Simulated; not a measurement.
Correlation energies from several functionals, in hartree. Species: Hg [Hg]; Cs [Xe] 6s1; Ge2+ [Ar] 3d10 4s2; Ne3+ [He] 2s2 2p3. Calculated with a radial shooting solver on a logarithmic mesh with Libxc functionals: non-relativistic Kohn-Sham, exchange-only B88, spin-polarised, spherical densities, point nucleus. Every spin shell is full or empty, so the densities are truly spherical. Functionals are evaluated on that one density, not self-consistently.

| functional | Hg | Cs | Ge2+ | Ne3+ |
|---|---|---|---|---|
| PW92 | -8.3194 | -5.2559 | -2.7669 | -0.51003 |
| VWN5 | -8.3531 | -5.2783 | -2.7799 | -0.51297 |
| Wigner | -4.3251 | -2.9006 | -1.6035 | -0.28106 |
| Chachiyo | -8.2278 | -5.1886 | -2.7265 | -0.49333 |
| PBEsol | -5.4849 | -3.3387 | -1.6675 | -0.24080 |
| LYP | -4.3428 | -2.7790 | -1.4782 | -0.22683 |
| P86 | -5.5075 | -3.3542 | -1.6553 | -0.22198 |
| AM05 | -7.8380 | -4.9023 | -2.5511 | -0.45611 |
| revTPSS | -4.9411 | -2.9895 | -1.4809 | -0.21121 |
| B95 | -6.0709 | -3.6112 | -1.7607 | -0.23384 |
| Tao-Mo | -4.7901 | -2.8548 | -1.3900 | -0.17223 |

Timing: 4 timed runs behind this took 0.14 to 0.44 s of wall time each, on one thread (processor not recorded).
